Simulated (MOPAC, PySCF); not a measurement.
C₉H₈BN, SMILES `c1cc2c(cc1)ncc(c2)B`, neutral singlet in the gas phase. 

Cartesian coordinates (Å):
SMILES: Bc1cnc2ccccc2c1
```xyz
19

B      3.4712     0.6712    -0.6401
C      2.0494     0.1475    -0.3827
C      1.8014    -1.2168    -0.0063
N      0.6203    -1.7338     0.2287
C     -0.4723    -0.9250     0.1108
C     -1.7590    -1.4696     0.3618
C     -2.8853    -0.6803     0.2518
C     -2.7820     0.6872    -0.1131
C     -1.5475     1.2457    -0.3632
C     -0.3674     0.4584    -0.2583
C      0.9291     0.9677    -0.5011
H      4.4232    -0.0625    -0.5305
H      3.6409     1.8245    -0.9546
H      2.6606    -1.8921     0.0965
H     -1.8152    -2.5230     0.6408
H     -3.8712    -1.1091     0.4471
H     -3.6867     1.2939    -0.1943
H     -1.4559     2.2979    -0.6450
H      1.0463     2.0182    -0.7846
```
Charge 0, spin multiplicity 1.

All levels are single points at this geometry (B3LYP-D3(BJ)/def2-SVP); Pople sets use spherical d functions. Orbital energies aren't observables, and empty levels follow the basis.

AM1 in MOPAC gives gap (eV) = 8.46.

Q: Estimate the gap (eV) from each of these levels: B3LYP-D3(BJ)/def2-TZVP in PySCF; M06-2X/def2-TZVP in PySCF; B3LYP/6-31G* in PySCF; SVWN5/6-31G* in PySCF; PM7 in MOPAC.

A: 
```
level                            gap (eV)
-------------------------------  --------
B3LYP-D3(BJ)/def2-TZVP in PySCF      4.24
M06-2X/def2-TZVP in PySCF            6.36
B3LYP/6-31G* in PySCF                4.29
SVWN5/6-31G* in PySCF                2.52
PM7 in MOPAC                         8.03
```
